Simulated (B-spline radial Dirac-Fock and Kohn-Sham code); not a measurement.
The computed values come from a B-spline atomic structure program: ΔSCF Dirac-Fock with Breit, self-energy and vacuum polarisation, finite nucleus, configuration average. Two-hole levels are in intermediate coupling, intensities from independent-particle Coulomb rates.

Question: These computed lines form the K-LL Auger spectrum of a free neutral atom. Which element, and how are the lines assigned?

```tsv
kinetic energy (eV)	relative intensity
73463.4	52
74296.4	74
74351.5	14
75028.8	8
78272.2	34
78383.3	10
79096.9	100
83071.4	3
83138.1	28
```

Answer: Np ([Rn] 5f4 6d1 7s2). From low to high energy: K-L1L1 ¹S0, K-L1L2 ³P1, K-L1L2 ³P0, K-L2L2 ³P0, K-L1L3 ¹P1, K-L1L3 ³P2, K-L2L3 ¹D2, K-L3L3 ¹S0, K-L3L3 ³P2. The labels give the leading jj configuration and the leading LS term by weight; in heavy atoms the literature often keeps the label of the LS limit instead.
